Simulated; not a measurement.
All-electron atom: Ga III in [Ar] 3d10 4s0.5 4d0.5 (fractional occupations, a model configuration). Calculated with a radial shooting solver on a logarithmic mesh with Libxc functionals: scalar-relativistic Kohn-Sham, AM05, spin-unpolarised, spherical densities, point nucleus.

Normalised radial functions P(r) = r R(r), r in bohr:

```
   r/bohr * 3d, o 4d (the largest magnitude, 1.1, reaches the edge; | marks zero, & curves that meet)
 0.005984                             &
  0.00691                             &
 0.007981                             &
 0.009291                             &
  0.01073                             &
  0.01239                             &
  0.01431                             &
  0.01653                             &
  0.01909                             &
  0.02204                             &
  0.02546                             &
  0.02964                             &
  0.03423                             &
  0.03953                             &
  0.04565                             o*
  0.05272                             o*
  0.06089                             o*
  0.07032                             o *
  0.08121                             o *
  0.09454                             |o *
   0.1092                             |o  *
   0.1261                             |o    *
   0.1456                             | o    *
   0.1682                             | o       *
   0.1942                             | o         *
   0.2243                             |  o           *
   0.2591                             |   o             *
   0.3016                             |   o                *
   0.3483                             |    o                 *
   0.4022                             |    o                   *
   0.4645                             |    o                     *
   0.5365                             |    o                     *
   0.6196                             |    o                    *
   0.7155                             |   o                    *
   0.8264                             |  o                   *
    0.962                             | o                 *
    1.111                             o                *
    1.283                           o |             *
    1.482                         o   |          *
    1.711                       o     |       *
    1.976                     o       |     *
    2.283                   o         |   *
    2.636                 o           | *
    3.069                o            |*
    3.544                o            |*
    4.093                o            *
    4.727                  o          *
    5.459                    o        *
    6.305                       o     *
    7.281                         o   *
    8.409                           o *
    9.789                            o*
    11.31                             &
    13.06                             &
    15.08                             &
```

3d: eigenvalue -42.035 eV, 0 radial nodes, <r> = 0.793 bohr, 90 % of the charge inside 1.36 bohr. 4d: eigenvalue -9.370 eV, 1 radial node at r = 1.11 bohr, <r> = 4.00 bohr, 90 % of the charge inside 5.98 bohr.

Timing: the calculation behind this took 0.17 s (wall time) on one thread (processor not recorded).
